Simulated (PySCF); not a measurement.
# Vertical excitation energies

W(NH3)(CO)5, C5H3NO5W (singlet state).
SMILES: `[NH3]->[W](<-[C-]#[O+])(<-[C-]#[O+])(<-[C-]#[O+])(<-[C-]#[O+])<-[C-]#[O+]`

The calculation used TDDFT CAM-B3LYP/def2-SVPD, vertical, gas phase, core orbitals frozen in the response, def2 core potentials past Kr in PySCF 2.14.0, density-fitted response routines. Geometry: PBE0-D3(BJ)/def2-SVP; no solvent, vibrations or thermal averaging. Spin–orbit coupling is left out.

Q: What does the calculation give for the low-lying excited states?

A: 

```json
{"state": "S1", "E (eV)": "2.95", "E (kJ/mol)": "285", "λ (nm)": "420.1", "f": "0.017", "main configurations (H = HOMO, L = LUMO)": "H-1/H→L (≥82%), H-2→L+1/L+2 (≥8%)"}
{"state": "S2", "E (eV)": "2.95", "E (kJ/mol)": "285", "λ (nm)": "420.0", "f": "0.017", "main configurations (H = HOMO, L = LUMO)": "H-1/H→L (≥82%), H-2→L+1/L+2 (≥9%)"}
{"state": "S3", "E (eV)": "3.01", "E (kJ/mol)": "290", "λ (nm)": "412.2", "f": "0.0000", "main configurations (H = HOMO, L = LUMO)": "H-2→L (92%)"}
{"state": "S4", "E (eV)": "3.36", "E (kJ/mol)": "325", "λ (nm)": "368.5", "f": "0.0000", "main configurations (H = HOMO, L = LUMO)": "H-1/H→L+1/L+2 (≥96%)"}
{"state": "S5", "E (eV)": "3.45", "E (kJ/mol)": "333", "λ (nm)": "359.2", "f": "0.0000", "main configurations (H = HOMO, L = LUMO)": "H-1/H→L+1/L+2 (≥92%)"}
{"state": "S6", "E (eV)": "3.70", "E (kJ/mol)": "357", "λ (nm)": "335.4", "f": "0.0000", "main configurations (H = HOMO, L = LUMO)": "H-1/H→L+1/L+2 (≥96%)"}
{"state": "S7", "E (eV)": "3.73", "E (kJ/mol)": "360", "λ (nm)": "332.4", "f": "0.0074", "main configurations (H = HOMO, L = LUMO)": "H-1/H→L+1/L+2 (≥95%)"}
{"state": "S8", "E (eV)": "3.94", "E (kJ/mol)": "380", "λ (nm)": "315.0", "f": "0.0011", "main configurations (H = HOMO, L = LUMO)": "H-1/H→L+3 (≥63%), H-2→L+1/L+2 (≥33%)"}
{"state": "S9", "E (eV)": "3.94", "E (kJ/mol)": "380", "λ (nm)": "314.9", "f": "0.0010", "main configurations (H = HOMO, L = LUMO)": "H-1/H→L+3 (≥63%), H-2→L+1/L+2 (≥33%)"}
```

Triplets (Tamm–Dancoff): T1 2.48 eV, H-1/H→L (≥86%); T2 2.49 eV, H-1/H→L (≥86%); T3 2.88 eV, H-2→L (91%).

The lowest singlet level (S1/S2) lies at 2.95 eV (420 nm, visible) and is of moderate strength. The lowest level is also the most intense of those listed (f = 0.035 summed). S1/S2 and S8/S9 lie within about 0.01 eV of each other in each set. For S1 the Löwdin share of tungsten is 50% in HOMO and 17% in LUMO. Orbital energies (eV): HOMO-3 -12.30, HOMO-2 -7.68, HOMO-1 -7.30, HOMO -7.30, LUMO -1.24, LUMO+1 -0.29, LUMO+2 -0.29. The listed states span 0.99 eV, and the widest gap between neighbours is 0.36 eV (S3 to S4). 3 computed singlets (S1 to S3) lie in the visible range (380 to 750 nm), the largest f among them at 420 nm, f = 0.017; light of that wavelength is violet, and its complementary colour is yellow-green; a Tamm–Dancoff triplet lies at 499 nm, without intensity as long as spin–orbit coupling is left out. The vertical ionisation energy (ΔSCF) is 7.71 eV, 3.78 eV above S9. Orbitals of the list HOMO-3 to LUMO+2 that lie within 0.01 eV of each other are written together with a slash and their weights summed (≥ marks a lower bound); for degenerate orbitals outside that list single weights are arbitrary. Singlets were solved by full linear response, triplets in the Tamm–Dancoff approximation. The highest level found (4.17 eV, f 0.0000 so far) is left out, since the window may have cut off a degenerate partner.

Time: 7.4 min (with the writing of density and orbital grids); peak memory 1.9 GiB. Hardware: one thread of an Arm Neoverse V1 (shared host).
